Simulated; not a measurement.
Reactions of `C[SiH2][SiH2]F`.

Isolated molecules relaxed with PBE0-D4/def2-TZVP; ΔE leaves out vibrations. CBS: MP2 limit from def2 TZ/QZ plus the TZ coupled-cluster correction, frozen cores. This one scheme is used for every species, atoms too. No spin–orbit coupling; open shells (•) take unrestricted orbitals. Spin–orbit coupling would lower the free atoms: a little for F. def2 core potentials past Kr. Bonds to Ge, Sn are less sure, by a few kJ/mol each and by 10 to 20 or more in all where they break to atoms, as the def2 sets lack core-valence functions. Scalar relativity is left out up to krypton. Each species was taken in one conformer, which may not be the lowest.

Order these by ΔE at CCSD(T)/CBS, lowest first. (An estimate is asked.)
A. `C[SiH2][SiH2]F` + `N=[C](F)[AlH2]` → `C[SiH2][SiH2][AlH2]` + `N=C(F)F`
B. `C[SiH2][SiH2]F` → `F[SiH2]C[SiH3]`
C. `C[SiH2][SiH2]F` + `BC(=C)C` → `C=C(C)[SiH2]F` + `B[SiH2]C`
D. `C[SiH2][SiH2]F` → F• + `C[SiH2][SiH2]`•
E. `C[SiH2][SiH2]F` + `BS` → `BS[SiH2][SiH2]C` + H–F
F. `C[SiH2][SiH2]F` + `F[SiH2][CH2][SnH2][F]` → `C[SiH2][SiH2][SiH2]F` + `F[CH2][SnH2][F]`
G. `C[SiH2][SiH2]F` → `C[SiH2]F` + `[SiH2]`
H. `C[SiH2][SiH2]F` + `C[SiH2][NH][GeH3]` → `C[SiH2]N[SiH2]F` + `C[SiH2][GeH3]`

H (-24.2 kcal/mol), B (-5.0 kcal/mol), C (+8.2 kcal/mol), E (+15.2 kcal/mol), A (+38.8 kcal/mol), G (+51.9 kcal/mol), F (+62.1 kcal/mol), D (+149.5 kcal/mol).

Largest T1 diagnostic: 0.015, for `BS`.

Wall times of runs on species here (2 to 14 atoms): PBE0-D4/def2-TZVP relaxation (20 runs), 0.76 to 47 s each on 2 to 4 threads, plus one NVIDIA H100 GPU for 2 of the runs; PBE0-D4/def2-TZVP vibrational analysis (13 runs), 0.9 s to 2.9 min each on 2 to 4 threads. They ran on various AMD EPYC and Arm Neoverse processors (where recorded). Some hosts and some GPUs were shared with other jobs. The program was a development build.
